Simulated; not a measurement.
The numbers below are computed, except where a source is named.
Ru IV, configuration [Kr] 4d4.5 5p0.5 (fractional occupations, a model configuration). Code: a radial shooting solver on a logarithmic mesh with Libxc functionals. Model: Dirac Kohn-Sham, RPBE, spin-unpolarised, spherical densities, point nucleus; open shells fill j = l - 1/2 first.

Unscreened Slater integrals over Kohn-Sham orbitals (hartree). Large and small components are both included. Empty in this configuration: 5s1/2.

integral,value
"F0(5p1/2,5p1/2)",0.31053
"F0(5p1/2,4d5/2)",0.37920
"G3(5p1/2,4d5/2)",0.045041
"F0(5p1/2,4d3/2)",0.37967
"G1(5p1/2,4d3/2)",0.051021
"F0(5p1/2,4p3/2)",0.39118
"G2(5p1/2,4p3/2)",0.026381
"F0(5p1/2,5s1/2)",0.33075
"G1(5p1/2,5s1/2)",0.22122
"F0(4d5/2,4d5/2)",0.63792
"F2(4d5/2,4d5/2)",0.32303
"F4(4d5/2,4d5/2)",0.21252
"F0(4d5/2,4d3/2)",0.64056
"F2(4d5/2,4d3/2)",0.32432
"G2(4d5/2,4d3/2)",0.32419
"G4(4d5/2,4d3/2)",0.21329
"F0(4d5/2,4p3/2)",0.70824
"F2(4d5/2,4p3/2)",0.35321
"G1(4d5/2,4p3/2)",0.44388
"G3(4d5/2,4p3/2)",0.27240
"F0(4d5/2,5s1/2)",0.42607
"G2(4d5/2,5s1/2)",0.076876
"F0(4d3/2,4d3/2)",0.64325
"F2(4d3/2,4d3/2)",0.32566
"F0(4d3/2,4p3/2)",0.71194
"F2(4d3/2,4p3/2)",0.35596
"G1(4d3/2,4p3/2)",0.44826
"G3(4d3/2,4p3/2)",0.27516
"F0(4d3/2,5s1/2)",0.42672
"G2(4d3/2,5s1/2)",0.075319
"F0(4p3/2,4p3/2)",0.80866
"F2(4p3/2,4p3/2)",0.42624
"F0(4p3/2,5s1/2)",0.44252
"G1(4p3/2,5s1/2)",0.035355
"F0(5s1/2,5s1/2)",0.35734

The calculation behind this took 0.13 s on one thread of AMD EPYC 7R43. The host was shared, so the time is rough.
